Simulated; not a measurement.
# Telling isomers of CB2ClF apart by their spectra

These gas-phase data were calculated for one isomer of CB2ClF at PBE0-D3(BJ)/def2-SVP (harmonic, unscaled wavenumbers; equilibrium rotational constants with average atomic masses):

- rotational constants: 9.775, 2.553, 2.024 GHz
- all wavenumbers above 1500 cm⁻¹: 1664, 1584
- dipole moment: 0.43 D (PBE0/def2-TZVPD)

Candidates:

(1) `FB1B=C1Cl`, a singlet
(2) `FB=C=BCl`, a singlet

**Question.** Which structure fits? Where the bands don't settle it, estimate the moments of inertia from typical bond lengths.

**Answer.** Candidate (1). The rotational constants decide: (2) would give 1.089 GHz.

The same quantities for all candidates:

```
     rotational constants (GHz)  wavenumbers above 1500 cm⁻¹  dipole (D)  E above the lowest, PBE0-D3(BJ)/def2-SVP (kcal/mol)
(1)         9.775, 2.553, 2.024                   1664, 1584        0.43                                                 54.1
(2)                       1.089                   2091, 1685        0.21                                                  0.0
```

Programs: an electronic-structure code.

Timing: 6 timed runs behind this (inputs of 5 atoms) needed 3.9 to 23 s of wall time each (median 5.7 s), on one thread of Intel Xeon 6975P-C (Granite Rapids). Launch command: `dft run input.yaml --threads 1 --pin off --max-ram 2610MiB --events-out events.jsonl --progress --plain --runs-dir runs`. The hosts were shared, and the program was a development build.
